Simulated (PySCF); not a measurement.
Job file and geometry (Å, from GFN2-xTB) of an NMR shielding run on SMILES Fc1cc(Cl)c[se]1, C4H2ClFSe, GIAO PBE0/pcSseg-1 NMR shielding, non-relativistic, gas phase (PySCF 2.14.0, density-fitted response routines); density fitting, a coarse starting grid and PySCF grid level 2 are the driver's defaults:

```
$ OMP_NUM_THREADS=1 python probes_run.py task.json out

{"job": {"kind": "nmr", "xc": "PBE0", "basis": "pcSseg-1"}, "charge": 0, "multiplicity": 1}
F      2.696458     0.213637     0.218439
C      1.372185     0.261104     0.090806
C      0.537358    -0.802029     0.145697
C     -0.821965    -0.423287    -0.025921
Cl    -2.083471    -1.588103     0.002462
C     -1.052919     0.901578    -0.211159
Se     0.518479     1.892975    -0.189692
H      0.857441    -1.816130     0.300652
H     -2.010004     1.366248    -0.356463
```

Q: Write the output of this run.

A: 
```
coarse grid: 44616 points
cycle   1  E = -3114.1142022468  dE =  3.394e-01  |g| = 8.347e-01  |ddm| = 3.403e+00
cycle   2  E = -3114.0562821336  dE =  5.792e-02  |g| = 8.565e-01  |ddm| = 9.646e-01
cycle   3  E = -3114.1600607933  dE = -1.038e-01  |g| = 2.444e-01  |ddm| = 7.607e-01
cycle   4  E = -3114.1730122946  dE = -1.295e-02  |g| = 9.259e-02  |ddm| = 2.801e-01
cycle   5  E = -3114.1750390672  dE = -2.027e-03  |g| = 1.981e-02  |ddm| = 1.074e-01
cycle   6  E = -3114.1751104391  dE = -7.137e-05  |g| = 4.687e-03  |ddm| = 2.172e-02
cycle   7  E = -3114.1751140998  dE = -3.661e-06  |g| = 1.804e-03  |ddm| = 5.012e-03
final grid: 92000 points
cycle   8  E = -3114.1751134059  dE =  1.225e-06  |g| = 2.885e-03  |ddm| = 3.687e-03
cycle   9  E = -3114.1751093057  dE =  4.100e-06  |g| = 4.979e-03  |ddm| = 6.335e-03
cycle  10  E = -3114.1751153721  dE = -6.066e-06  |g| = 3.998e-04  |ddm| = 4.305e-03
cycle  11  E = -3114.1751154185  dE = -4.643e-08  |g| = 5.021e-05  |ddm| = 4.758e-04
cycle  12  E = -3114.1751154188  dE = -3.329e-10  |g| = 1.571e-05  |ddm| = 4.638e-05
converged SCF energy = -3114.1751154188

GIAO shielding tensors (ppm)
atom      isotropic    diamagn.    paramagn.     s11        s22        s33       span
  0 F      285.051     470.179    -185.128    186.430    273.918    394.803    208.373
  1 C       -0.475     251.165    -251.640    -72.561     18.949     52.185    124.746
  2 C       70.514     251.164    -180.650      4.283     71.332    135.926    131.643
  3 C       53.464     253.315    -199.851    -27.414     75.252    112.556    139.970
  4 Cl     725.469    1145.503    -420.034    481.141    675.247   1020.019    538.878
  5 C       63.581     252.277    -188.697    -21.640     81.282    131.099    152.739
  6 Se    1252.949    2996.310   -1743.360    937.059   1379.658   1442.131    505.073
  7 H       25.159      29.580      -4.421     21.315     25.958     28.204      6.890
  8 H       25.013      30.248      -5.235     20.906     26.587     27.546      6.639
```

Relativistic effects, spin–orbit coupling among them, are left out; they matter for Se and for the light atoms bonded to it.

Size and cost of the density-fitted run: 160 basis functions, 29 s wall time on 1 thread of an Intel Xeon Platinum 8259CL, shared host; peak memory 0.71 GiB.
